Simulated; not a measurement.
Exchange energies: the exact (Fock) value of the Kohn-Sham orbitals and density-functional approximations, as 100 (|E| - |E exact|)/|E exact|, negative where the magnitude is too small. Species: Au [Xe] 4f14 5d10 6s1; No2+ [Rn] 5f14; P4+ [Ne] 3s1; Kr3+ [Ar] 3d10 4s2 4p3. Calculated with a radial shooting solver on a logarithmic mesh with Libxc functionals: non-relativistic Kohn-Sham, LDA (Slater exchange, Perdew-Wang correlation), spin-polarised, spherical densities, point nucleus. Every spin shell is full or empty, so the densities are truly spherical. Functionals are evaluated on that one density, not self-consistently.

\begin{tabular}{lrrrr}
functional & Au & No2+ & P4+ & Kr3+ \\ \hline
exact (hartree) & -337.981 & -511.399 & -21.2564 & -92.6819 \\
LDA & -3.77 & -3.36 & -8.36 & -5.53 \\
PW91 & +0.09 & +0.08 & -0.18 & +0.05 \\
OPTX & +1.93 & +2.22 & +0.01 & +0.93 \\
WC & -0.58 & -0.52 & -1.70 & -0.94 \\
SOGGA & -1.77 & -1.59 & -3.70 & -2.51 \\
B86b & +0.05 & +0.02 & +0.06 & +0.10 \\
revTPSS & -0.86 & -0.85 & -0.41 & -0.78 \\
SCAN & +0.09 & +0.02 & +0.29 & +0.27 \\
TASK & -1.81 & -1.62 & -2.77 & -2.40 \\
MVS & +0.10 & +0.05 & -0.23 & +0.05 \\
\end{tabular}

Time and hardware: 4 timed runs behind this took 0.08 to 0.23 s of wall time each, on one thread (processor not recorded).
